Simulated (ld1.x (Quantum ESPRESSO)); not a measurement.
**An odd input for ld1.x (Quantum ESPRESSO) 7.5 (Pu)**

Command:

```bash
ld1.x < Pu.in > Pu.out
```

Input:

```
&input
   title='Pu', zed=94., rel=1, dft='PBESOL', iswitch=3,
   config='[Rn] 5f5.5 6d0.5 7s2 7p0',
   nld=4, rlderiv=4.55, eminld=-2.0, emaxld=5.0, deld=0.02
 /
 &inputp
   pseudotype=2, tm=.true., lloc=0,
   nlcc=.true., rcore=0.70,
   file_pseudopw='Pu.UPF', file_wfcaegen='ae.wfc', file_wfcncgen='nc.wfc', file_beta='beta', file_chi='chi'
 /
4
7P  2  1   0.00   0.00  4.20  4.20  0.0
6D  3  2   0.50   0.00  2.45  2.45  0.0
5F  5  3   5.50   0.00  1.00  1.00  0.0
7S  1  0   2.00   0.00  3.40  3.40  0.0
 &test
   configts(1)='5f5.5 6d0.5 7s2 7p0'
 /
```

This is an input that runs to its end, with one change: pseudo principal number of 5F raised by one.

Problem. How does the run end?

Solution. The program runs through. The occupied levels of the test differ from the all-electron ones by at most 0.00033 Ry (unchanged input: 0.00033 Ry).

```
      Wfc   5F  rcut= 1.007  Using Troullier-Martins method

     ------------------- End of pseudopotential generation -------------------

     Computing logarithmic derivative in   4.54022
     Computing logarithmic derivative in   4.54022
     Computing the partial wave expansion
       no projector for channel:   0
     R is outside the sphere for l=    1 j= 0.00
     R is outside the sphere for l=    2 j= 0.00
     R is outside the sphere for l=    3 j= 0.00

     ---------------------- Testing the pseudopotential ----------------------

     Pu
     scalar relativistic calculation

     atomic number is 94.00   valence charge is  8.00
     dft =PBESOL   lsd =0 sic =0 latt =0  beta=0.20 tr2=1.0E-14
     mesh =1293 r(mesh) = 100.15362 xmin = -7.00 dx = 0.01250

     n l     nl             e AE (Ry)        e PS (Ry)    De AE-PS (Ry)
     4 3     5F   1( 5.50)       -0.26044       -0.26010       -0.00033
     3 2     6D   1( 0.50)       -0.13091       -0.13090       -0.00000
     1 0     7S   1( 2.00)       -0.30620       -0.30620        0.00000
     2 1     7P   1( 0.00)       -0.07595       -0.07595       -0.00000

     eps = 8.2E-15  iter =  9

     Etot =  -59127.816561 Ry,  -29563.908280 Ha, -804474.927160 eV
     Etotps =  -113.640074 Ry,     -56.820037 Ha,   -1546.151968 eV

     Ekin =      71.787040 Ry,      35.893520 Ha,     976.712432 eV
     Encl =     -40.437579 Ry,     -20.218790 Ha,    -550.181294 eV
     Ehrt =      29.519041 Ry,      14.759520 Ha,     401.627008 eV
     Ecxc =     -95.137264 Ry,     -47.568632 Ha,   -1294.408425 eV
     (Ecc =     -82.576112 Ry,     -41.288056 Ha,   -1123.505233 eV)
     Epseu=     -79.371310 Ry,     -39.685655 Ha,   -1079.901688 eV

     ---------------------- End of pseudopotential test ----------------------
```

Of two timed runs behind this, the shorter needed 1.1 s of wall time and the longer 2.8 s, on one thread (processor not recorded).
